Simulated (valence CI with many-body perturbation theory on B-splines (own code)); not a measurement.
**E1 transitions of Pa LXI**

Computed by valence CI with perturbative core correlation (CI+MBPT): three valence electrons over a frozen Dirac-Fock core [Ar] 3d10, a basis of 11 s, 11 p, 9 d, 7 f, 5 g, 2 h, 1 i functions for each j, with the one-electron correlation potential Σ1, the two-electron term Σ2, the three-electron term Σ3, Breit, model QED; selected CI, second order for the rest (own B-spline code, finite nucleus).

No measured spectrum was set against this ion. As an estimate, large intervals hold to a few tenths of a per cent, small ones and those within an open d or f shell to about a per cent.

Lines 1 to 50 of 274 in falling wavelength, among levels below 1196.4 eV, chosen from the strongest by gf and those to the six lowest levels. Wavelengths and rates use the calculated energies. Electric multipoles are in the length gauge, E1 and E2 with the static RPA response of the core. Weak lines are less certain than strong ones. Lines between different terms over intervals too small for the method are left out, as are lines whose strength nearly cancels. The highest levels of a list are the least certain.

Levels are named by their leading jj configuration (3d3/2^4 stands for four electrons in 3d with j = 3/2), which in mixed levels can hold well under half, so a name can repeat and another be missing. Letters in brackets count levels of one name in rising energy.

```
λ vac (Å)                          Upper                       Lower   A (s⁻¹)  S (a.u.) with core polarisation  S without
    102.3      (4p1/2 4p3/2 4d3/2) J=7/2  (4s 4p3/2 4d3/2) J=5/2 [b]  1.40e+10                         5.93e-02   6.26e-02
    99.05         (4s 4p1/2 4d3/2) J=5/2          (4s^2 4d3/2) J=3/2  2.35e+10                         6.75e-02   7.12e-02
    98.97     (4s 4p1/2 4p3/2) J=3/2 [a]          (4s^2 4p3/2) J=3/2  4.96e+09                         9.50e-03   1.00e-02
    96.03      (4p1/2 4p3/2 4d5/2) J=9/2  (4s 4p3/2 4d5/2) J=7/2 [b]  1.25e+10                         5.44e-02   5.75e-02
    93.54  (4p1/2 4p3/2 4d5/2) J=7/2 [b]  (4s 4p3/2 4d5/2) J=5/2 [b]  2.51e+10                         8.13e-02   8.58e-02
    92.71          (4p1/2 4p3/2^2) J=5/2          (4s 4p3/2^2) J=3/2  2.16e+10                         5.09e-02   5.38e-02
    91.87          (4p1/2^2 4d3/2) J=3/2  (4s 4p1/2 4d3/2) J=3/2 [b]  2.45e+10                         3.74e-02   3.95e-02
    91.55         (4s 4p1/2 4f5/2) J=7/2          (4s^2 4f5/2) J=5/2  3.61e+10                         1.09e-01   1.15e-01
    91.18         (4s 4p1/2 4d5/2) J=7/2          (4s^2 4d5/2) J=5/2  3.38e+10                         1.01e-01   1.07e-01
    90.45         (4s 4p1/2 4p3/2) J=5/2          (4s^2 4p3/2) J=3/2  2.88e+10                         6.32e-02   6.67e-02
    90.05         (4s 4p1/2 4f7/2) J=9/2          (4s^2 4f7/2) J=7/2  4.36e+10                         1.57e-01   1.65e-01
    89.86          (4p1/2^2 4d3/2) J=3/2      (4s 4p1/2 4d3/2) J=1/2  2.20e+10                         3.15e-02   3.32e-02
    89.00  (4p1/2 4p3/2 4d3/2) J=5/2 [b]  (4s 4p3/2 4d3/2) J=5/2 [b]  1.47e+10                         3.08e-02   3.25e-02
    88.57      (4p1/2 4p3/2 4d5/2) J=9/2  (4s 4p3/2 4d5/2) J=7/2 [a]  1.71e+10                         5.85e-02   6.18e-02
    88.05  (4p1/2 4p3/2 4d3/2) J=5/2 [a]  (4s 4p3/2 4d3/2) J=5/2 [a]  2.42e+10                         4.89e-02   5.16e-02
    87.98     (4s 4p1/2 4f7/2) J=7/2 [b]          (4s^2 4f7/2) J=7/2  3.55e+10                         9.54e-02   1.01e-01
    87.73  (4p1/2 4p3/2 4d3/2) J=5/2 [a]  (4s 4p3/2 4d3/2) J=3/2 [a]  1.48e+10                         2.95e-02   3.11e-02
    87.64     (4s 4p1/2 4f5/2) J=5/2 [b]          (4s^2 4f5/2) J=5/2  3.47e+10                         6.91e-02   7.29e-02
    87.42  (4p1/2 4p3/2 4d5/2) J=3/2 [b]  (4s 4p3/2 4d5/2) J=3/2 [b]  2.74e+10                         3.61e-02   3.81e-02
    87.18      (4p1/2 4p3/2 4d5/2) J=1/2  (4s 4p3/2 4d5/2) J=3/2 [b]  4.52e+10                         2.95e-02   3.12e-02
    87.16         (4s 4p1/2 4f5/2) J=3/2          (4s^2 4f5/2) J=5/2  4.08e+10                         5.33e-02   5.61e-02
    86.94         (4s 4p1/2 4d3/2) J=1/2          (4s^2 4d3/2) J=3/2  4.24e+10                         2.75e-02   2.90e-02
    86.82         (4s 4p1/2 4f7/2) J=5/2          (4s^2 4f7/2) J=7/2  4.10e+10                         7.95e-02   8.38e-02
    86.38          (4p1/2^2 4p3/2) J=3/2  (4s 4p1/2 4p3/2) J=3/2 [b]  3.17e+10                         4.04e-02   4.26e-02
    86.12     (4s 4p1/2 4d5/2) J=5/2 [b]          (4s^2 4d5/2) J=5/2  3.30e+10                         6.25e-02   6.59e-02
    85.88  (4p1/2 4p3/2 4d3/2) J=3/2 [a]  (4s 4p3/2 4d3/2) J=3/2 [a]  2.69e+10                         3.37e-02   3.55e-02
    85.86             (4s 4p1/2^2) J=1/2          (4s^2 4p1/2) J=1/2  6.72e+10                         4.20e-02   4.42e-02
    85.76  (4p1/2 4p3/2 4d5/2) J=5/2 [a]  (4s 4p3/2 4d5/2) J=3/2 [a]  3.22e+10                         6.01e-02   6.34e-02
    85.47      (4p1/2 4p3/2 4d3/2) J=7/2      (4s 4p3/2 4d3/2) J=7/2  2.95e+10                         7.28e-02   7.68e-02
    85.32          (4p1/2^2 4d5/2) J=5/2      (4s 4p1/2 4d5/2) J=3/2  3.69e+10                         6.79e-02   7.16e-02
    85.13     (4s 4p1/2 4d3/2) J=3/2 [b]          (4s^2 4d3/2) J=3/2  2.90e+10                         3.54e-02   3.73e-02
    84.79         (4s 4p1/2 4d5/2) J=3/2          (4s^2 4d5/2) J=5/2  4.37e+10                         5.26e-02   5.55e-02
    84.30  (4p1/2 4p3/2 4d5/2) J=3/2 [b]      (4s 4p3/2 4d5/2) J=1/2  3.44e+10                         4.07e-02   4.29e-02
    84.02          (4p1/2^2 4d5/2) J=5/2  (4s 4p1/2 4d5/2) J=5/2 [b]  4.52e+10                         7.93e-02   8.37e-02
    83.92  (4p1/2 4p3/2 4d5/2) J=7/2 [b]  (4s 4p3/2 4d5/2) J=7/2 [b]  1.28e+10                         2.98e-02   3.15e-02
    83.84  (4p1/2 4p3/2 4d5/2) J=5/2 [b]  (4s 4p3/2 4d5/2) J=7/2 [b]  2.62e+10                         4.57e-02   4.82e-02
    83.47          (4p1/2^2 4f5/2) J=5/2      (4s 4p1/2 4f5/2) J=3/2  4.68e+10                         8.07e-02   8.50e-02
    83.44          (4p1/2 4p3/2^2) J=1/2          (4s 4p3/2^2) J=1/2  7.01e+10                         4.02e-02   4.24e-02
    83.04          (4p1/2^2 4f5/2) J=5/2  (4s 4p1/2 4f5/2) J=5/2 [b]  5.73e+10                         9.72e-02   1.02e-01
    82.89          (4p1/2^2 4f7/2) J=7/2      (4s 4p1/2 4f7/2) J=5/2  6.13e+10                         1.38e-01   1.45e-01
    81.92  (4p1/2 4p3/2 4d5/2) J=3/2 [a]  (4s 4p3/2 4d5/2) J=5/2 [a]  6.39e+10                         6.94e-02   7.31e-02
    81.86          (4p1/2^2 4f7/2) J=7/2  (4s 4p1/2 4f7/2) J=7/2 [b]  6.45e+10                         1.40e-01   1.47e-01
    81.15     (4s 4p1/2 4p3/2) J=3/2 [b]          (4s^2 4p3/2) J=3/2  4.40e+10                         4.65e-02   4.89e-02
    81.01  (4p1/2 4p3/2 4d5/2) J=5/2 [a]  (4s 4p3/2 4d5/2) J=5/2 [a]  3.92e+10                         6.16e-02   6.50e-02
    80.82             (4s^2 4p3/2) J=3/2          (4s 4p1/2^2) J=1/2  1.82e+08                         1.90e-04   1.99e-04
    80.14          (4p1/2^2 4f7/2) J=7/2      (4s 4p1/2 4f7/2) J=9/2  9.12e+10                         1.85e-01   1.95e-01
    79.87         (4s 4p1/2 4p3/2) J=1/2          (4s^2 4p3/2) J=3/2  5.23e+10                         2.63e-02   2.77e-02
    79.80          (4p1/2^2 4f5/2) J=5/2      (4s 4p1/2 4f5/2) J=7/2  9.52e+10                         1.43e-01   1.51e-01
    79.77          (4p1/2^2 4d3/2) J=3/2      (4s 4p1/2 4d3/2) J=5/2  1.03e+11                         1.04e-01   1.09e-01
    79.70          (4p1/2^2 4d5/2) J=5/2      (4s 4p1/2 4d5/2) J=7/2  9.37e+10                         1.41e-01   1.48e-01
```

Cost: the run behind this needed 1.8 min (wall time) on one thread of Arm Neoverse V1. The host was shared, so the time is rough.
